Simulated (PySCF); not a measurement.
Radial density of Np(54+) (neptunium, charge +54)

PW91, [Kr] 4d3, high-spin 4F determinant. Calculation: PySCF 2.14, in an uncontracted even-tempered set (18 s from 7.4 bohr⁻², ratio 2.5; 14 p from 9.7 bohr⁻², ratio 2.5; 8 d from 9.7 bohr⁻², ratio 2.5; 4 f from 41 bohr⁻², ratio 2.7; 3 g from 62 bohr⁻², ratio 2.7); the spin-free X2C one-electron Hamiltonian (Gaussian nucleus).

```csv
r (bohr),4πr²ρ (e/bohr),4πr²(ρα − ρβ)
0.0125,126.1,0.0072
0.0210,125.7,0.1013
0.0354,177.8,0.8472
0.0595,149.9,3.8073
0.100,158.1,4.8931
0.168,101.5,0.3104
0.283,57.73,13.2637
0.477,9.525,2.6288
0.802,0.02691,0.0110
```

Densities and radii are taken from the X2C orbitals without a picture-change correction, which distorts them close to the nucleus.

Spin-orbit coupling is strong in this species (close to jj coupling), so the high-spin LS determinant is a model state, not a physical level.
